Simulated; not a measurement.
A set of 12 reactions (substitution), with CCSD(T)/CBS values in kJ/mol:

| reaction | ΔE |
| --- | --- |
| `CC(Br)C(C)(C)Br` + HBr → `CC(Br)Br` + `CC(C)Br` | 39.6 |
| `CC(F)(F)CF` + HCl → `CC(F)(F)CCl` + H–F | -27.2 |
| `OC(F)CF` + HI → `FCC(F)I` + H₂O | 1.0 |
| `FCCC[SiH3]` + `[AsH3]` → `[SiH3]C[AsH2]` + `CCF` | -21.9 |
| `CC[Se]C` + `C[SiH2]O` → `CCO[SiH2]C` + `C[SeH]` | 45.5 |
| `CC1CCSC1` + `[OH][Sn]([OH])([F])[Cl]` → `C[O][Sn]([OH])([F])[Cl]` + `C1CCSC1` | 65.3 |
| `OBCCO` + `C[SeH]` → `C[Se]CO` + `CBO` | -15.1 |
| `[SiH3]CC[SiH2]Cl` + `BO` → `BOC[SiH2]Cl` + `C[SiH3]` | 49.3 |
| `FCCC[SiH3]` + `[OH][SnH3]` → `FC[O][SnH3]` + `CC[SiH3]` | 13.4 |
| `CC[Se]C` + `OB(O)[TeH]` → `C[Te]B(O)O` + `CC[SeH]` | -16.1 |
| `CC1=C(I)C1` + `[O]=[W](=[O])([OH])[F]` → `C[O][W](=[O])(=[O])[F]` + `IC1=CC1` | 68.8 |
| `CC(F)(F)CF` + H–F → `FCC(F)(F)F` + CH₄ | 16.6 |

Gas-phase electronic energies from the program, PBE0-D4/def2-TZVP geometries. CCSD(T)/CBS adds triple-zeta CCSD(T) − MP2 to the extrapolated MP2 energy (def2 sets, frozen cores). This one scheme is used for every species. DFT in def2-TZVPP. B3LYP here is the variant with VWN-RPA as its local correlation; programs differ in this. Elements past krypton have def2 core potentials. For As, Br, I, Se, Sn, Te, W outer-core shells are correlated without core-valence functions, which leaves a few kJ/mol of doubt a bond. Scalar relativity is left out up to krypton. Each species was taken in one conformer, which may not be the lowest.

Question: Give the mean, mean absolute and largest difference (level minus CCSD(T)/CBS, kJ/mol) for: r2SCAN-D4, PBE0-D4, B3LYP-D4, ωB97X-V, B2PLYP, PBE, PBE0, B3LYP, HF/def2-TZVPP, MP2/def2-TZVPP, SCS-MP2/def2-TZVPP, CCSD(T)/def2-TZVPP, HF/def2-QZVPP, MP2/CBS(def2). (Best estimate.)

Answer: The calculation gave: 
```
             level  mean  mean absolute  largest
         r2SCAN-D4  -2.1            7.4    -20.3
           PBE0-D4  -0.5            5.2    -12.9
          B3LYP-D4  -3.7            7.8    -14.2
           ωB97X-V  -0.6            7.9     19.1
            B2PLYP  -3.1            7.5    -17.3
               PBE  -4.2            8.8    -24.8
              PBE0  -1.7            7.5    -19.1
             B3LYP  -5.4           12.1    -30.5
     HF/def2-TZVPP  -3.8           17.3     34.5
    MP2/def2-TZVPP   1.3            3.6      6.8
SCS-MP2/def2-TZVPP  -0.6            2.9     -6.4
CCSD(T)/def2-TZVPP   0.4            3.6     11.6
     HF/def2-QZVPP  -4.1           17.3     33.1
     MP2/CBS(def2)   0.9            6.3    -11.1
```

The largest T1 diagnostic in the set is 0.023, for `[O]=[W](=[O])([OH])[F]` (customary mark 0.02).

CCSD(T)/CBS is a level of theory with its own doubt, and the functionals carry their triple-zeta basis error, so these figures describe this set and don't rank the functionals.

Wall-clock times of runs on species here (2 to 17 atoms): PBE0-D4/def2-TZVPP single point (43 runs), 0.15 to 6.5 s each on 2 to 4 threads, plus one NVIDIA H100 GPU for 5 of the runs; CCSD(T)/def2-QZVPP single point (10 runs), 0.75 s to 2.5 min each on 2 to 4 threads, plus one NVIDIA H100 GPU for one of the runs; MP2/def2-QZVPP single point (32 runs), 4.3 to 45 s each on 2 to 4 threads, plus one NVIDIA H100 GPU for 5 of the runs; CCSD(T)/def2-TZVPP single point (43 runs), 0.25 s to 7.4 min each on 2 to 4 threads, plus one NVIDIA H100 GPU for 5 of the runs. They ran on various AMD EPYC, Arm Neoverse and Intel Xeon processors (where recorded). Some hosts and some GPUs were shared, so the times are rough. The program was a development build.
